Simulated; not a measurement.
Results of a calculation; reference values are marked as such.
The berkelium ion Bk48+, configuration [Kr] 4d10 4f3. Level of theory: scalar-relativistic Kohn-Sham, LDA (Slater exchange, Perdew-Wang correlation), spin-unpolarised, spherical densities, point nucleus (a radial shooting solver on a logarithmic mesh with Libxc functionals).

Normalised radial functions P(r) = r R(r), r in bohr:

r,3d,5s
0.0007593,0.0001,0.1979
0.001115,0.0002,0.2479
0.001637,0.0005,0.3035
0.002403,0.0014,0.3585
0.003528,0.0037,0.4000
0.005179,0.0100,0.4042
0.007604,0.0269,0.3362
0.01116,0.0706,0.1577
0.01639,0.1778,-0.1407
0.02406,0.4197,-0.4731
0.03505,0.8858,-0.5976
0.05145,1.6514,-0.2220
0.07554,2.5155,0.5572
0.1109,2.8807,0.7706
0.1628,2.2116,-0.3613
0.239,0.9683,-1.1228
0.3509,0.1920,0.5215
0.5152,0.0123,1.7874
0.7564,0.0002,0.7490
1.111,0.0000,0.0611
1.63,0.0000,0.0006

3d: eigenvalue -6353.2 eV, 0 radial nodes, <r> = 0.128 bohr, 90 % of the charge inside 0.198 bohr. 5s (empty): eigenvalue -2012.9 eV, 4 radial nodes at r = 0.0139, 0.0578, 0.148, 0.321 bohr, <r> = 0.496 bohr, 90 % of the charge inside 0.689 bohr.

Cost: the run behind this took 0.1 s of wall time on one thread (processor not recorded).
